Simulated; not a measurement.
`CCC(=O)O` + `CBCS` → `CBCSC` + acetic acid  (substitution at a C–C bond)

Computed with an electronic-structure code on PBE0-D4/def2-TZVP structures; ΔE is electronic, products minus reactants. CCSD(T)/CBS is the MP2 limit (def2-TZVPP, def2-QZVPP) plus CCSD(T) − MP2 in def2-TZVPP, frozen cores. One conformer a species, not always the lowest. Close contacts that the SMILES don't draw, and that count in the energies: S···B 2.15 Å in `CBCS`.

```csv
species,SCS-MP2/def2-TZVPP energy (Eh)
`CCC(=O)O`,-267.92113
`CBCS`,-502.71982
`CBCSC`,-541.93537
`CC(=O)O`,-228.69746
```

Work out ΔE.

ΔE = (-541.93537) + (-228.69746) − (-267.92113) − (-502.71982) = 0.00812 Eh = +21.3 kJ/mol. CCSD(T)/CBS gives +20.1 kJ/mol.

Largest T1 diagnostic among the species: 0.015.

Leaving LDA and LC-ωPBE aside and taking each functional with its dispersion term where it has one, the values, not all of them listed here, spread over 16.6 kJ/mol, from BHLYP-D4 to PBE-D4. LDA lies +12.3 kJ/mol from PBE without D4. From BLYP to BHLYP (50 % exact exchange), in def2-TZVPP and without D4, ΔE moves by −3.5 kJ/mol. At CCSD(T), def2-SVP lies +18.6 kJ/mol from the extrapolated value and def2-TZVPP +4.8 kJ/mol.

Wall-clock times of runs on species here (8 to 14 atoms): PBE-D4/def2-TZVPP single point (4 runs), 1.1 to 5.5 s each; CCSD(T)/def2-TZVPP single point (4 runs), 15 s to 9.5 min each. They ran on 2 to 4 threads of Arm Neoverse V1 (where recorded). Some hosts were shared, so the times are rough. The program was a development build.
